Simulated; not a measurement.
Species: Xe2+. Configuration: [Kr] 4d10 5s1.5 5p4 5d0.5 (fractional occupations, a model configuration).

Method: Dirac Kohn-Sham, BLYP, spin-unpolarised, spherical densities, point nucleus; open shells fill j = l - 1/2 first; computed with a radial shooting solver on a logarithmic mesh with Libxc functionals.

Energy parts (hartree):
| part | energy |
|---|---|
| total | -7449.23234 |
| kinetic | 7914.94396 |
| electron-nucleus | -18069.90252 |
| Hartree | 2892.86075 |
| exchange-correlation | -187.13453 |

Orbitals (lengths in bohr, moments of r in powers of bohr):
| orbital | occ. | eigenvalue (hartree) | <r^2> |
|---|---|---|---|
| 1s1/2 | 2 | -1263.288 | 0.0009636 |
| 2s1/2 | 2 | -197.2615 | 0.01543 |
| 2p1/2 | 2 | -185.3910 | 0.01139 |
| 2p3/2 | 4 | -173.4551 | 0.01267 |
| 3s1/2 | 2 | -41.02059 | 0.1072 |
| 3p1/2 | 2 | -36.08694 | 0.1020 |
| 3p3/2 | 4 | -33.82039 | 0.1100 |
| 3d3/2 | 4 | -25.13598 | 0.09196 |
| 3d5/2 | 6 | -24.65688 | 0.09426 |
| 4s1/2 | 2 | -8.09270 | 0.5797 |
| 4p1/2 | 2 | -6.34578 | 0.6328 |
| 4p3/2 | 4 | -5.89209 | 0.6808 |
| 4d3/2 | 4 | -3.06530 | 0.8781 |
| 4d5/2 | 6 | -2.99181 | 0.8998 |
| 5s1/2 | 1.5 | -1.48594 | 3.527 |
| 5p1/2 | 2 | -1.05347 | 4.604 |
| 5p3/2 | 2 | -0.99471 | 4.970 |
| 5d3/2 | 0.5 | -0.45604 | 10.81 |
| 5d5/2 | 0 | -0.45088 | 11.04 |

The highest occupied level is 5d3/2 at -12.409 eV. Summed over all electrons, <r^2> = 45.80 bohr^2, which gives a Langevin (diamagnetic) susceptibility term of -36.3 x 10^-6 cm^3/mol.

Run time: the calculation behind this needed 0.16 s on one thread (processor not recorded).
